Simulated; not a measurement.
All-electron atom: Ta V in [Xe] 4f14 5d0.75 6s0.25 (fractional occupations, a model configuration).

All-electron calculation, scalar-relativistic Kohn-Sham, AM05, spin-polarised, spherical densities, point nucleus; open shells are filled with parallel spins first (spin-orbit coupling, left out, can overturn this in heavy ions). Program: a radial shooting solver on a logarithmic mesh with Libxc functionals.

Energy parts (hartree):
part                       energy
total                 -15592.6488
kinetic                17131.8545
electron-nucleus      -38411.1887
Hartree                 5991.6948
exchange-correlation    -305.0094

Orbitals (lengths in bohr, moments of r in powers of bohr; <r^-3> diverges for s and p1/2):
orbital,occ.,eigenvalue (hartree),<r>,<r^2>,<r^4>,<r^-3>
1s up,1,-2475.505,0.01867,0.0004790,6.212e-07,-
1s down,1,-2475.505,0.01867,0.0004790,6.212e-07,-
2s up,1,-426.6923,0.07899,0.007380,0.00009396,-
2s down,1,-426.6907,0.07899,0.007380,0.00009396,-
2p up,3,-374.2034,0.07059,0.006087,0.00007334,18730
2p down,3,-374.2021,0.07059,0.006087,0.00007334,18730
3s up,1,-98.95590,0.2049,0.04801,0.003472,-
3s down,1,-98.95530,0.2049,0.04801,0.003472,-
3p up,3,-83.34863,0.2050,0.04871,0.003721,4154
3p down,3,-83.34799,0.2050,0.04871,0.003721,4154
3d up,5,-65.12970,0.1857,0.04040,0.002878,537.2
3d down,5,-65.12863,0.1857,0.04040,0.002878,537.2
4s up,1,-21.42070,0.4590,0.2379,0.08225,-
4s down,1,-21.41936,0.4590,0.2379,0.08224,-
4p up,3,-16.30034,0.4880,0.2710,0.1097,960.9
4p down,3,-16.29901,0.4880,0.2710,0.1097,960.8
4d up,5,-9.74996,0.5234,0.3177,0.1637,105.8
4d down,5,-9.74827,0.5233,0.3176,0.1635,105.8
5s up,1,-4.26726,1.090,1.334,2.597,-
5s down,1,-4.25168,1.088,1.327,2.568,-
5p up,3,-3.00693,1.261,1.793,4.826,140.0
5p down,3,-2.98493,1.256,1.780,4.748,141.5
4f up,7,-2.50254,0.6350,0.5094,0.6212,17.36
4f down,7,-2.49848,0.6333,0.5058,0.6081,17.40
5d up,0.75,-1.55162,1.720,3.385,18.31,8.952
5d down,0,-1.51810,1.716,3.373,18.35,9.110
6s up,0.25,-1.37451,2.503,6.969,68.09,-
6s down,0,-1.34087,2.530,7.123,71.42,-
6p up,0,-1.06398,2.948,9.689,131.9,27.34
6d up,0,-0.68782,3.990,17.87,450.8,2.172
5f up,0,-0.63313,3.447,13.48,281.8,0.4603

The highest occupied level is 6s up at -37.402 eV. The configuration is held as typed, so some empty levels lie below it. The density falls to 0.001 e/bohr^3 at r = 3.23 bohr. Spin moment in Bohr magnetons: 1.

The calculation behind this took 0.33 s of wall time on one thread (processor not recorded).
